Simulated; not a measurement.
Ionisation ladder of lawrencium, from Lr XLV to Lr LVII. Each ion is in the ground configuration listed by NIST, and IE = E(next ion) - E(this ion). All-electron calculation, Dirac Kohn-Sham, PBE, spin-unpolarised, spherical densities, finite nucleus; open shells fill j = l - 1/2 first; Fermi nuclear charge, rms radius 5.95 fm (estimated from 0.836 A^(1/3) + 0.57 fm). Program: a radial shooting solver on a logarithmic mesh with Libxc functionals.

species	configuration	E (hartree)	IE, Delta-SCF (eV)	IE, NIST (eV)	kind	error (eV)
Lr XLV	[Kr] 4d10 4f13	-36635.3259	2246.6	2100	theory	+146.6
Lr XLVI	[Kr] 4d10 4f12	-36552.7631	2327.0	2190	theory	+137.0
Lr XLVII	[Kr] 4d10 4f11	-36467.2489	2408.3	2290	theory	+118.3
Lr XLVIII	[Kr] 4d10 4f10	-36378.7454	2490.7	2380	theory	+110.7
Lr XLIX	[Kr] 4d10 4f9	-36287.2149	2574.1	2470	theory	+104.1
Lr L	[Kr] 4d10 4f8	-36192.6201	2658.4	2570	theory	+88.4
Lr LI	[Kr] 4d10 4f7	-36094.9239	2743.8	2670	theory	+73.8
Lr LII	[Kr] 4d10 4f6	-35994.0895	2859.2	2780	theory	+79.2
Lr LIII	[Kr] 4d10 4f5	-35889.0143	2947.8	2860	theory	+87.8
Lr LIV	[Kr] 4d10 4f4	-35780.6865	3037.3	2960	theory	+77.3
Lr LV	[Kr] 4d10 4f3	-35669.0691	3127.8	3060	theory	+67.8
Lr LVI	[Kr] 4d10 4f2	-35554.1257	3219.3	3150	theory	+69.3
Lr LVII	[Kr] 4d10 4f1	-35435.8199	3311.7	3250	theory	+61.7

Reference values: NIST Atomic Spectra Database (exp. = measured, semi-emp. = semi-empirical, theory = theoretical value adopted there). The ionisation energy per charge of the ion left behind rises most, in proportion, at Lr LII ([Kr] 4d10 4f6), from 53.801 to 54.985 eV. Spin polarisation and multiplet splitting are left out, so open shells lie too high by an amount that depends on their filling.

Beside tabulated values, note that spin-unpolarised runs miss the spin-polarisation part of the exchange energy of open shells.

Cost: 14 timed runs behind this took 0.11 to 3.8 s of wall time each (median 0.12 s), on one thread (processor not recorded).
